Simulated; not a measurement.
Reactions of `[OH][AlH][SiH2]O`.

Computed with an electronic-structure code on PBE0-D4/def2-TZVP structures; ΔE is electronic, products minus reactants. CBS: MP2 limit from def2 TZ/QZ plus the TZ coupled-cluster correction, frozen cores. This one scheme is used for every species. DFT in def2-TZVPP. B3LYP here is the variant with VWN-RPA as its local correlation; programs differ in this. def2 core potentials past Kr. For Se, Sn outer-core shells are correlated without core-valence functions, which leaves a few kJ/mol of doubt a bond. Scalar relativity is left out up to krypton. One conformer a species, not always the lowest.

```json
{"reaction": "`[OH][AlH][SiH2]O` + `C=N` → `N=[CH][AlH][OH]` + `O[SiH3]`", "CCSD(T)/CBS(def2) (kJ/mol)": "-4"}
{"reaction": "`[OH][AlH][SiH2]O` + `N[SiH3]` → `O[SiH2]N[SiH3]` + `[OH][AlH2]`", "CCSD(T)/CBS(def2) (kJ/mol)": "?"}
{"reaction": "`[OH][AlH][SiH2]O` + `C[SiH](O)[SiH3]` → `O[SiH2][AlH2]` + `C[SiH](O)[SiH2]O`", "CCSD(T)/CBS(def2) (kJ/mol)": "61"}
{"reaction": "`[OH][AlH][SiH2]O` + `N#[C][SnH2][Cl]` → `O[SiH2][SnH2][Cl]` + `N#[C][AlH][OH]`", "CCSD(T)/CBS(def2) (kJ/mol)": "-94"}
{"reaction": "`[OH][AlH][SiH2]O` + `O[SiH]([SiH3])CCl` → `O[SiH2][Al]([OH])[OH]` + `[SiH3][SiH2]CCl`", "CCSD(T)/CBS(def2) (kJ/mol)": "?"}
{"reaction": "`[OH][AlH][SiH2]O` + `CS[SiH3]` → `[OH][AlH][SiH3]` + `CS[SiH2]O`", "CCSD(T)/CBS(def2) (kJ/mol)": "-34"}
{"reaction": "`[OH][AlH][SiH2]O` + `[CH3][AlH][OH]` → `[CH3][AlH][O][SiH2]O` + `[OH][AlH2]`", "CCSD(T)/CBS(def2) (kJ/mol)": "-147"}
{"reaction": "`[OH][AlH][SiH2]O` + `NC([SiH3])N[SiH3]` → `[NH2][AlH][SiH2]O` + `OC([SiH3])N[SiH3]`", "CCSD(T)/CBS(def2) (kJ/mol)": "?"}
{"reaction": "`[OH][AlH][SiH2]O` + `P[SiH2][SeH]` → `[OH][AlH][SiH2]P` + `O[SiH2][SeH]`", "CCSD(T)/CBS(def2) (kJ/mol)": "-28"}
{"reaction": "`[OH][AlH][SiH2]O` + `CS[SiH2]BCl` → `O[SiH2][AlH][Cl]` + `CS[SiH2]BO`", "CCSD(T)/CBS(def2) (kJ/mol)": "-73"}
```

Task: Fill in the missing values. (Best estimate.)

Result: the program gave: `[OH][AlH][SiH2]O` + `N[SiH3]` → `O[SiH2]N[SiH3]` + `[OH][AlH2]`: -91.4 kJ/mol; `[OH][AlH][SiH2]O` + `O[SiH]([SiH3])CCl` → `O[SiH2][Al]([OH])[OH]` + `[SiH3][SiH2]CCl`: -59.0 kJ/mol; `[OH][AlH][SiH2]O` + `NC([SiH3])N[SiH3]` → `[NH2][AlH][SiH2]O` + `OC([SiH3])N[SiH3]`: +36.6 kJ/mol.

Largest T1 diagnostic: 0.014, for `[OH][AlH][SiH2]P`.

Wall times of runs on species here (5 to 15 atoms): PBE0-D4/def2-TZVPP single point (30 runs), 0.6 to 8 s each on 2 to 4 threads, plus one NVIDIA H100 GPU for one of the runs; PBE0-D4/def2-TZVP relaxation (30 runs), 2.9 s to 2.6 min each on 2 to 4 threads, plus one NVIDIA H100 GPU for one of the runs; CCSD(T)/def2-TZVPP single point (30 runs), 2.5 s to 16 min each on 2 to 4 threads, plus one NVIDIA H100 GPU for one of the runs; PBE0-D4/def2-TZVP vibrational analysis (20 runs), 11 s to 3.2 min each on 2 to 4 threads. They ran on various AMD EPYC, Arm Neoverse and Intel Xeon processors (where recorded). Some hosts and some GPUs were shared, and the program was a development build.
